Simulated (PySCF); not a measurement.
M06-L on Po (polonium, neutral), [Xe] 4f14 5d10 6s2 6p3 6d1, high-spin 5D determinant (an excited configuration). Calculation: PySCF 2.14, in aug-cc-pwCVTZ-PP with ECP60MDF; a scalar-relativistic core potential.

```
cycle= 1 E= -237.665324779961  delta_E= -0.0083  |g|= 0.0298  |ddm|= 0.644
cycle= 2 E= -237.665354814386  delta_E= -3e-05  |g|= 0.0235  |ddm|= 0.137
cycle= 3 E= -237.665507094921  delta_E= -0.000152  |g|= 0.00298  |ddm|= 0.0435
cycle= 4 E= -237.665514383402  delta_E= -7.29e-06  |g|= 0.000908  |ddm|= 0.00936
cycle= 5 E= -237.665514788869  delta_E= -4.05e-07  |g|= 0.000597  |ddm|= 0.00688
cycle= 6 E= -237.665514732905  delta_E= 5.6e-08  |g|= 0.000209  |ddm|= 0.00489
cycle= 7 E= -237.665514676937  delta_E= 5.6e-08  |g|= 0.000738  |ddm|= 0.00178
cycle= 8 E= -237.665514740159  delta_E= -6.32e-08  |g|= 0.000107  |ddm|= 0.00128
cycle= 9 E= -237.665514742837  delta_E= -2.68e-09  |g|= 0.000104  |ddm|= 0.000149
cycle= 10 E= -237.665514743097  delta_E= -2.59e-10  |g|= 5.44e-05  |ddm|= 7.54e-05
cycle= 11 E= -237.665514743108  delta_E= -1.17e-11  |g|= 2.43e-05  |ddm|= 5.68e-05
converged SCF energy = -237.665514743108  <S^2> = 6.001111  2S+1 = 5.0004444
```

Highest occupied orbital energy: 0.082 eV; ⟨L²⟩ = 6.03; populations by l: s 4.00, p 9.00, d 11.00, f 0.00.

Task: Can this result be used?

Result: Not for this state. Self-consistency was reached. Energies and moments cover only the electrons outside the core potential. Spin-orbit coupling is strong in this species (close to jj coupling), so the high-spin LS determinant is a model state, not a physical level. The outer electron is Rydberg-like, and this basis confines it to a smaller radius and binds it less than a complete one would. At M06-L the highest occupied level has a positive energy, so only the finite basis holds that electron; for this excited configuration the basis is too tight for the outer shell.
